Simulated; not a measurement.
`CCC(Cl)CC(Cl)CC(Cl)CC(Cl)CC(Cl)CC(Cl)CC(C)Cl`. Total charge 0; triplet. Geometry PBE-D4/def2-SVP, that of the neutral singlet; atoms count from 1.

```xyz
50

C    -1.269    3.503   -5.596
C    -0.006    2.819   -5.074
C     0.813    3.677   -4.114
Cl   -0.204    4.066   -2.619
C     2.206    3.169   -3.725
C     2.432    1.775   -3.129
Cl    2.165    0.466   -4.378
C     1.657    1.398   -1.867
C     1.932    2.308   -0.671
Cl    3.716    2.297   -0.263
C     1.061    2.006    0.555
C     0.752    0.549    0.904
Cl    2.299   -0.380    1.191
C    -0.201    0.464    2.100
C    -0.848   -0.905    2.353
Cl   -2.473   -0.607    3.156
C    -0.007   -1.863    3.195
C    -0.379   -3.347    3.168
Cl   -0.311   -3.948    1.433
C    -1.714   -3.747    3.790
C    -1.932   -5.251    3.918
C    -3.298   -5.615    4.477
Cl   -0.633   -5.972    4.996
H    -1.029    4.452   -6.120
H    -1.962    3.743   -4.766
H    -1.805    2.850   -6.312
H    -0.251    1.850   -4.593
H     0.669    2.559   -5.919
H     0.954    4.682   -4.562
H     2.656    3.899   -3.016
H     2.827    3.234   -4.644
H     3.512    1.698   -2.897
H     1.925    0.355   -1.603
H     0.566    1.428   -2.070
H     1.736    3.360   -0.949
H     1.488    2.524    1.438
H     0.078    2.487    0.351
H     0.290    0.039    0.034
H    -1.022    1.178    1.885
H     0.303    0.834    3.019
H    -1.098   -1.389    1.387
H     1.035   -1.775    2.826
H    -0.004   -1.516    4.253
H     0.425   -3.914    3.679
H    -1.778   -3.281    4.799
H    -2.551   -3.322    3.198
H    -1.766   -5.731    2.932
H    -3.451   -5.162    5.478
H    -3.411   -6.712    4.570
H    -4.093   -5.237    3.799
```

Single mean-field runs in def2-TZVP are fitted with def2-universal-jkfit. At PBE0-D4/def2-TZVP a singlet of charge 0 lies 6.34 eV below the triplet at the same geometry.

Q: Estimate the Mulliken populations of the heavy atoms from the PBE0/def2-TZVP orbitals of the program.

A: 
| atom | charge (e) | spin (α − β) |
| --- | --- | --- |
| C1 | -0.36 | 0.00 |
| C2 | -0.22 | 0.00 |
| C3 | 0.00 | 0.00 |
| Cl4 | -0.20 | 0.00 |
| C5 | -0.27 | 0.00 |
| C6 | 0.05 | 0.00 |
| Cl7 | -0.18 | 0.00 |
| C8 | -0.33 | 0.00 |
| C9 | 0.01 | 0.00 |
| Cl10 | -0.18 | 0.00 |
| C11 | -0.22 | 0.01 |
| C12 | -0.12 | 0.04 |
| Cl13 | -0.16 | 0.00 |
| C14 | -0.11 | -0.08 |
| C15 | -0.17 | 0.60 |
| Cl16 | 0.04 | 1.17 |
| C17 | -0.27 | 0.06 |
| C18 | 0.05 | -0.02 |
| Cl19 | -0.18 | 0.02 |
| C20 | -0.31 | 0.01 |
| C21 | 0.03 | 0.00 |
| C22 | -0.35 | 0.00 |
| Cl23 | -0.19 | 0.00 |
Mulliken values depend strongly on the basis.

Q: Where does the spin sit?

A: Summed by element: C 0.62, Cl 1.19, H 0.18, of 2 unpaired in all. Largest on single atoms: Cl16 1.17, C15 0.60, C14 -0.08.

Q: And the Mayer bond orders between heavy atoms (over 0.3)?

A: C1–C2 1.00 (1.53 Å); C2–C3 1.02 (1.53 Å); C3–Cl4 0.93 (1.85 Å); C3–C5 1.02 (1.53 Å); C5–C6 0.97 (1.53 Å); C6–Cl7 0.98 (1.83 Å); C6–C8 1.01 (1.53 Å); C8–C9 0.97 (1.53 Å); C9–Cl10 0.97 (1.83 Å); C9–C11 1.00 (1.53 Å); C11–C12 1.01 (1.53 Å); C12–Cl13 0.99 (1.83 Å); C12–C14 1.03 (1.53 Å); C14–C15 0.94 (1.54 Å); C15–Cl16 0.51 (1.84 Å); C15–C17 0.97 (1.53 Å); C17–C18 0.99 (1.53 Å); C18–Cl19 0.95 (1.84 Å); C18–C20 1.01 (1.53 Å); C20–C21 1.02 (1.53 Å); C21–C22 1.00 (1.52 Å); C21–Cl23 0.96 (1.84 Å).
